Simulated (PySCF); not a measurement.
# Removing the step error of a finite difference

System: HAl (SMILES [AlH]), singlet, geometry from GFN2-xTB (such geometries of metal compounds can be far from the true shape). Level: PySCF with PBE0/def2-SVP, polarisability. Sums are taken with unrounded values, so a last digit can differ.

Second differences of the energy in a field along z gave a polarisability along z of 42.605 bohr³ at step 0.005 and 41.955 bohr³ at step 0.05 (atomic units).

Question: Extrapolate to zero step.

Answer: The leading error of a symmetric difference goes as h², so A(h) = A0 + c h². Then c = (41.955 - (42.605))/(0.05² - 0.005²) = -263 (atomic units) and A0 = 42.605 - c × 0.005² = 42.612 bohr³. The analytic value from the same program and level is 42.612 bohr³: the smaller step missed it by -0.007, the extrapolation by -0.001.
